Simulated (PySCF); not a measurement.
Cartesian coordinates in Å; atom numbers follow the order of the lines, from 1:
```xyz
6

Cu    0.0071   -0.0106    0.7605
C    -0.0014   -0.0213    2.5678
O    -0.0054   -0.0350    3.6971
N     0.0172   -0.0077   -1.0404
C     0.0205   -0.0096   -2.2310
S     0.0251   -0.0118   -3.8233
```

- geometry: PBE0-D3(BJ)/def2-SVP
- B3LYP/pcSseg-1 (pcSseg-2 on Cu) with gauge-including orbitals
- code: PySCF 2.14.0 with density-fitted response routines
- one conformer, in vacuum, non-relativistic Hamiltonian

Scale: ¹³C vs TMS; H2O for ¹⁷O; ¹⁵N vs NH3; CS2 for ³³S (reference shieldings calculated alike).

| atoms | nucleus | count | δ (ppm) |
| --- | --- | --- | --- |
| C2 | ¹³C | 1 | ? |
| O3 | ¹⁷O | 1 | 380.7 |
| N4 | ¹⁵N | 1 | 154.2 |
| C5 | ¹³C | 1 | ? |
| S6 | ³³S | 1 | -261 |

Estimate the values marked ?.

Results:


- C2: 174.8 ppm, carbon bonded to Cu, O
- C5: 150.1 ppm, carbon bonded to N, S

Shifts are as computed, not scaled to solution data. Of 1211 compounds with measured shifts, 218 miss one by over three times the rms of a fit or turn the order of signals round; such compounds aren't used in these exercises. Unscaled 17O shifts of doubly bonded oxygen tend to come out too high, by tens of ppm or more. Experimental scales use liquid or dissolved standards, which lie at an offset from isolated NH3 (liquid NH3: subtract about 20 ppm) and H2O (liquid H2O: subtract about 36 ppm). Unscaled 15N shifts of sp2 nitrogen come out 20 to 40 ppm too high even then.

Run time: the B3LYP/pcSseg-1 Cu:pcSseg-2 NMR shielding run behind this (6 atoms in its input) took 39 s of wall time on one thread of AMD EPYC, with a peak memory of 0.93 GiB. The host was shared with other jobs, which can slow a run.
